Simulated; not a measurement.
Input (BLYP/def2-TZVPD):

Input:
```yaml
crystal:
  periodic: [false, false, false]
  atoms:
    - {symbol: Si, position_ang: [0.41461912, -0.24657735, 0.36204208]}
    - {symbol: F, position_ang: [-0.92783069, -0.92691346, -0.41534054]}
    - {symbol: F, position_ang: [0.32284718, 1.29476318, -0.33452072]}
    - {symbol: H, position_ang: [-0.35981604, 0.14143532, 1.68016218]}
basis:
  gaussian:
    orbitals: def2-TZVPD
hamiltonian:
  xc: {name: BLYP}
total_charge: -1
output: {forces: true}
```

Output:

```
Functional definition: BLYP
integrals: 0.04 GiB planned
720 factors; their error is unknown
mean field: 0.34 GiB planned
mean field evaluation 1: about -13330.7393 eV, gradient 3.8e1 eV
mean field evaluation 2: about -13324.0349 eV, gradient 7.8e1 eV
mean field evaluation 4: about -13333.6422 eV, gradient 1.5e0 eV
mean field evaluation 8: about -13333.6457 eV, gradient 2.1e-2 eV
mean field -13333.64574577 eV, -490.0024432872 hartree, gradient 4.8e-5 eV, S^2 0.000000; 0 other end points of the search recorded, 0 dependent functions left out
the calculation of the forces begins
reference -13333.64603482 eV, -490.0024539098 hartree; 17, 17 occupied and 115, 115 virtual orbitals, 720 factors
Total energy: -13333.64603482 eV, -490.0024539098 hartree
Atom 0 at     0.414619    -0.246577     0.362042 Å, force     0.358548    -0.212822     0.301836 eV/Å
Atom 1 at    -0.927831    -0.926913    -0.415341 Å, force    -0.352923    -0.230531    -0.207202 eV/Å
Atom 2 at     0.322847     1.294763    -0.334521 Å, force     0.020096     0.432092    -0.183097 eV/Å
Atom 3 at    -0.359816     0.141435     1.680162 Å, force    -0.025721     0.011262     0.088462 eV/Å
Dipole moment:    -0.213734     0.125735    -0.148847 e Å
```

It need not be the lowest isomer of its formula. Whether it binds its extra electron was not tested at this geometry.
